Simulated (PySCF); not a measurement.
Telling isomers of C5H7FO apart by NMR

[PySCF: NMR shieldings at PBE0/pcSseg-1/GIAO; GFN2-xTB geometry; one computed conformer; rapidly exchanging positions averaged; no relativistic terms; no solvent]

δ = σ(ref) − σ, references computed at the same level: 1H (σref 31.72), 13C (σref 186.93) against TMS. Splittings of carbon signals by F and P are missing where no couplings were computed. Where no couplings were computed, multiplicities follow the n + 1 count of equivalent neighbours, and m marks all less simple cases (inequivalent or close neighbours, rings, F or P nearby). Shifts are as computed. Against solution values, carbons near 30 ppm lie about +3 ppm off and those near 130 ppm about +5 ppm. Of 1211 compounds with measured shifts, 218 miss one by over three times the rms of a fit or turn the order of signals round; such compounds aren't used in these exercises.

(1) Tabulate the signals of `C=C(F)C(=O)CC`, `C[C@@H]1C[C@@H]1C(=O)F`, `CC1=C[C@H](F)CO1` and their relative energies.

(2) What is the quickest way to tell C[C@@H]1C[C@@H]1C(=O)F from CC1=C[C@H](F)CO1?

(3) What is the quickest way to tell C=C(F)C(=O)CC from CC1=C[C@H](F)CO1?

(4) What is the quickest way to tell C=C(F)C(=O)CC from C[C@@H]1C[C@@H]1C(=O)F?

Results:

(1) 
```json
{"SMILES": "C=C(F)C(=O)CC", "carbon types": "2×C 2×CH2 1×CH3", "δC": "201.1, 171.2, 106.9, 36.7, 8.8", "δH": "6.04 (m, 1H), 5.30 (m, 1H), 2.68 (q, 2H), 1.16 (t, 3H)", "E rel. (kcal/mol)": "13.1"}
{"SMILES": "C[C@@H]1C[C@@H]1C(=O)F", "carbon types": "1×C 2×CH 1×CH2 1×CH3", "δC": "173.7, 23.9, 20.9, 18.2, 13.4", "δH": "1.76 (m, 1H), 1.62 (m, 1H), 1.42 (d, 3H), 1.25 (m, 1H), 0.93 (m, 1H)", "E rel. (kcal/mol)": "0.0"}
{"SMILES": "CC1=C[C@H](F)CO1", "carbon types": "1×C 2×CH 1×CH2 1×CH3", "δC": "172.0, 101.8, 100.5, 79.5, 16.6", "δH": "6.12 (m, 1H), 5.19 (m, 1H), 4.63 (m, 1H), 4.55 (m, 1H), 1.97 (s, 3H)", "E rel. (kcal/mol)": "11.4"}
```

Energies are electronic energies at PBE0/pcSseg-1 on these geometries, without zero-point or thermal terms, each for the one conformer computed, which needn't be the lowest.

(2) Both give the same number of carbon signals, with the same numbers of each carbon type, so the positions decide. The first has a three-membered-ring carbon (CH) at 23.9 ppm, the second a β carbon of an enol-ether or enamine type C=C (CH) at 101.8 ppm. Their most deshielded carbons lie at 173.7 and 172.0 ppm. In the proton spectra the most deshielded non-exchanging signals are 1.76 (m, 1H) and 6.12 (m, 1H).

(3) Both give the same number of carbon signals, but DEPT or the intensities differ. The first has an sp3 CH2 α to a carbonyl at 36.7 ppm, the second a β carbon of an enol-ether or enamine type C=C (CH) at 101.8 ppm. Their most deshielded carbons lie at 201.1 and 172.0 ppm.

(4) Both give the same number of carbon signals, but DEPT or the intensities differ. The first has a β carbon of a C=C–C=O unit (CH2) at 106.9 ppm, the second a three-membered-ring carbon (CH) at 23.9 ppm. Their most deshielded carbons lie at 201.1 and 173.7 ppm. In the proton spectra the most deshielded non-exchanging signals are 6.04 (m, 1H) and 1.76 (m, 1H).

Timing: 3 timed runs behind this (PBE0/pcSseg-1 NMR shielding; inputs of 14 atoms) took 14 to 16 s of wall time each, on one thread of Arm Neoverse V1 or Arm Neoverse V2 (where recorded). Some hosts were shared, so the times are rough.
